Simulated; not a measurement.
`[CH3][SnH]([AlH2])[SiH3]` + `O[AsH2]` → `[SiH3]O[AsH2]` + `[CH3][SnH2][AlH2]` at 700 K and 1 bar (cleavage of the Si–Sn bond).

Computed with an electronic-structure code on PBE0-D4/def2-TZVP structures; ΔE is electronic, products minus reactants. CCSD(T)/CBS adds triple-zeta CCSD(T) − MP2 to the extrapolated MP2 energy (def2 sets, frozen cores). def2 core potentials past Kr. For As, Sn outer-core shells are correlated without core-valence functions, which leaves a few kJ/mol of doubt a bond. Scalar relativity is left out up to krypton.

```csv
species,CCSD(T)/CBS energy (Eh),H − E (kJ/mol),S (J/(mol·K))
`[CH3][SnH]([AlH2])[SiH3]`,-788.57268,318.0,591.3
`O[AsH2]`,-2311.97217,115.9,321.3
`[SiH3]O[AsH2]`,-2602.28728,180.9,430.4
`[CH3][SnH2][AlH2]`,-498.27916,243.8,485.8
```

H − E and S are ideal-gas, rigid-rotor, harmonic terms from PBE0-D4/def2-TZVP, for one conformer and one mirror image of each species. 1 Eh = 2625.50 kJ/mol, R = 8.31446 J/(mol·K).

Problem. By hand: ΔE, ΔH, ΔS and ΔG.

Solution. ΔE = (-2602.28728) + (-498.27916) − (-788.57268) − (-2311.97217) = -0.02159 Eh = -56.7 kJ/mol. Δ(H − E) = 180.9 + 243.8 − 318.0 − 115.9 = -9.2, so ΔH = -65.9 kJ/mol. ΔS = 430.4 + 485.8 − 591.3 − 321.3 = 3.6 J/(mol·K). ΔG = -65.9 − 700 × (3.6)/1000 = -68.4 kJ/mol.

Problem. By hand: the equilibrium constant, and the temperature at which ΔG would vanish if ΔH and ΔS stayed fixed.

Solution. log₁₀ K = −ΔG/(RT ln 10) = 5.1. ΔH and −TΔS have one sign here, so there is no such temperature.

The number of gas molecules stays the same, so ΔS is small and ΔH decides. A doubt of 5 kJ/mol in ΔE shifts log₁₀ K by 0.4 here. Other conformers and mirror images would add mixing entropy, several J/(mol·K) or more a flexible species. Modes under 60 cm⁻¹, often nearly free rotors, make the harmonic entropy too high. These are equilibria of isolated gas molecules and say nothing of rates. Largest T1 diagnostic: 0.012 (customary marks: 0.02 for closed shells, 0.045 for open ones).

ΔS is within the doubt of such terms, so its sign, and with it that verdict, could turn.

Wall times of runs on species here (5 to 13 atoms): PBE0-D4/def2-TZVP relaxation (4 runs), 8 s to 2.5 min each; PBE0-D4/def2-TZVP vibrational analysis (4 runs), 28 s to 3.9 min each. They ran on 2 to 4 threads of Arm Neoverse V1 or Intel Xeon Platinum 8488C (where recorded). Some hosts were shared, so the times are rough. The program was a development build.
